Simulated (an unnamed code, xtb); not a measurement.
# Relaxing a trial structure of CHF2Ge−

The starting geometry of this gas-phase singlet has its atoms placed at random.

```xyz
5

C    -1.5697    0.0492    1.3047
F    -0.2774    0.8477    0.7514
F     0.6216    0.2582    0.2540
Ge    1.6564   -1.0035    0.6895
H     0.5140    0.0315    1.4618
```

Question: One run relaxed it with r2SCAN-D4/def2-SVPD. What is a likely outcome?

Answer: It ends as `F/[CH]=[Ge-]\[F]`. Distances that change by over a tenth: F3–Ge4 (1.69 → 1.86 Å). Contacts that open: F2–F3 (1.18 → 3.20 Å), Ge4–H5 (1.72 → 2.60 Å). Contacts that close: C1–F2 (1.62 → 1.40 Å), C1–Ge4 (3.45 → 1.85 Å), C1–H5 (2.09 → 1.11 Å).

The energy falls by 23.88 eV over 21 steps:

```
step  E − E(last) (eV)
   1            23.883
   3             8.592
   5             4.457
   8             1.919
  10             1.354
  12             0.744
  14             0.156
  17             0.050
  19             0.000
  21             0.000
```

Final geometry (Å):

```yaml
atoms:
  - { symbol: C, position_ang: [-0.1894, 0.0197, 1.4160] }
  - { symbol: F, position_ang: [-0.9923, 1.0724, 0.9697] }
  - { symbol: F, position_ang: [1.4108, 0.1969, -0.9500] }
  - { symbol: Ge, position_ang: [1.2791, -0.7837, 0.6273] }
  - { symbol: H, position_ang: [-0.5634, -0.3222, 2.3983] }
```

From the same start GFN2-xTB reaches the same bonding as this run.

From so rough a start the end depends on the optimiser's path, so another program may land elsewhere. The end wasn't checked by frequencies. Run with the unnamed code, 47 s on 2 threads of Intel(R) Xeon(R) Platinum 8259CL CPU @ 2.50GHz (Skylake/Cascade Lake), with other jobs on the host.
